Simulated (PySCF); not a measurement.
From one molecule to another.

First species: C7H6N2.
Z-matrix (Å and degrees, GFN2-xTB geometry), rows numbered from 1:
```
C 
C   1  1.4115
C   2  1.3605  1  120.34
N   3  1.3531  2  119.50  1    -0.06
C   4  1.3584  3  131.83  2  -179.97
C   5  1.3749  4  105.87  3   179.88
N   6  1.3448  5  111.38  4     0.04
C   7  1.3207  6  105.81  5    -0.01
C   1  1.3662  2  120.37  3     0.09
H   1  1.0786  2  119.08  3  -179.91
H   2  1.0779  1  120.04  3  -180.00
H   3  1.0800  2  123.44  1   179.96
H   5  1.0706  4  122.62  3    -0.15
H   6  1.0723  5  127.98  4  -179.95
H   9  1.0769  1  122.54  2  -179.99
```

Second species: meta-cyanophenol, C₇H₅NO.
Cartesian coordinates in Å at the GFN2-xTB level; atoms count from 1:
```xyz
14
C7H5NO angstrom
N      3.307   -1.661   -0.356
C      2.324   -1.084   -0.237
C      1.111   -0.371   -0.088
C      1.139    0.996    0.179
C     -0.056    1.679    0.323
C     -1.264    1.018    0.208
C     -1.293   -0.351   -0.057
O     -2.502   -0.955   -0.158
C     -0.102   -1.048   -0.207
H      2.086    1.505    0.270
H     -0.045    2.738    0.530
H     -2.202    1.540    0.319
H     -2.394   -1.898   -0.334
H     -0.109   -2.110   -0.414
```

Levels: PBE0/pcSseg-1 for dipole moment, HOMO energy, LUMO energy and HOMO–LUMO gap; GFN2-xTB for rotational constant A and rotational constant C. Geometries: GFN2-xTB. Each species is one conformer at its optimised geometry, gas phase, non-relativistic unless stated. Electronic properties by PySCF.

Dipoles, sizes and rotational constants follow the conformer. The torsions of the flexible species, by atom-mapped SMILES:
- `[N:1]#[C:2][c:3]1[cH:4][cH:5][cH:6][c:7]([OH:8])[cH:9]1`: H–O8–C7–C6 180°

Values for the first species:

- Dipole moment: 3.37 D
- HOMO energy: -6.21 eV
- LUMO energy: -1.05 eV
- HOMO–LUMO gap: 5.16 eV
- Rotational constant A: 4.066 GHz
- Rotational constant C: 1.226 GHz

Question: Estimate the same properties for the second species, and the change in each.

Answer: 
```tsv
property	first	second	second less first
dipole moment	3.37 D	3.57 D	+0.20 D
HOMO energy	-6.21 eV	-7.27 eV	-1.06 eV
LUMO energy	-1.05 eV	-1.61 eV	-0.56 eV
HOMO–LUMO gap	5.16 eV	5.66 eV	+0.50 eV
rotational constant A	4.066 GHz	3.439 GHz	-0.627 GHz
rotational constant C	1.226 GHz	0.903 GHz	-0.323 GHz
```

On the first: The dipole equals about 11.3 × 10⁻³⁰ C·m (1 D = 3.33564 × 10⁻³⁰ C·m).

On the second: The dipole matches unit charges of opposite sign 0.74 Å apart (1 e·Å = 4.8032 D).

Cost: of two timed runs behind this (PBE0/pcSseg-1 NMR shielding; inputs of 14 to 15 atoms), the shorter needed 39 s of wall time and the longer 46 s, on one thread (processor not recorded).
